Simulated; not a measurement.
The radon ion Rn29+, configuration [Kr] 4d10 4f11.

All-electron calculation, scalar-relativistic Kohn-Sham, r2SCAN, spin-polarised, spherical densities, finite nucleus; open shells are filled with parallel spins first (spin-orbit coupling, left out, can overturn this in heavy ions); meta-GGA in the generalised Kohn-Sham scheme; Fermi nuclear charge, rms radius 5.6915 fm. Program: a radial shooting solver on a logarithmic mesh with Libxc functionals.

Energy parts (hartree):
| part | energy |
|---|---|
| total | -23155.2290 |
| kinetic | 26584.0196 |
| electron-nucleus | -56192.8927 |
| Hartree | 6839.2729 |
| exchange-correlation | -385.6288 |

Orbitals (lengths in bohr, moments of r in powers of bohr; <r^-3> diverges for s and p1/2):
orbital,occ.,eigenvalue (hartree),<1/r>,<r>,<r^2>,<r^-3>
1s up,1,-3659.283,109.2,0.01504,0.0003153,-
1s down,1,-3659.284,109.2,0.01504,0.0003153,-
2s up,1,-694.4118,25.73,0.06323,0.004749,-
2s down,1,-694.4094,25.73,0.06323,0.004749,-
2p up,3,-593.9369,22.19,0.05798,0.004117,35880
2p down,3,-593.9340,22.19,0.05798,0.004117,35890
3s up,1,-195.0849,9.547,0.1628,0.03034,-
3s down,1,-194.9127,9.554,0.1627,0.03030,-
3p up,3,-166.5311,8.531,0.1655,0.03179,8528
3p down,3,-166.3532,8.538,0.1654,0.03175,8543
3d up,5,-139.1509,7.964,0.1502,0.02637,999.6
3d down,5,-139.0159,7.970,0.1501,0.02632,1001
4s up,1,-69.91481,4.209,0.3503,0.1381,-
4s down,1,-69.67021,4.202,0.3506,0.1384,-
4p up,3,-60.29408,3.789,0.3714,0.1562,2277
4p down,3,-60.06507,3.782,0.3718,0.1565,2266
4d up,5,-49.75885,3.460,0.3816,0.1668,247.0
4d down,5,-49.52816,3.453,0.3822,0.1673,245.7
4f up,7,-38.49171,3.162,0.3715,0.1593,56.03
4f down,4,-38.22811,3.156,0.3725,0.1603,55.81

The highest occupied level is 4f down at -1040.2 eV. Summed over all electrons, <r^2> = 5.191 bohr^2, which gives a Langevin (diamagnetic) susceptibility term of -4.11 x 10^-6 cm^3/mol.

Timing: the run behind this took 0.18 s (wall time) on one thread (processor not recorded).
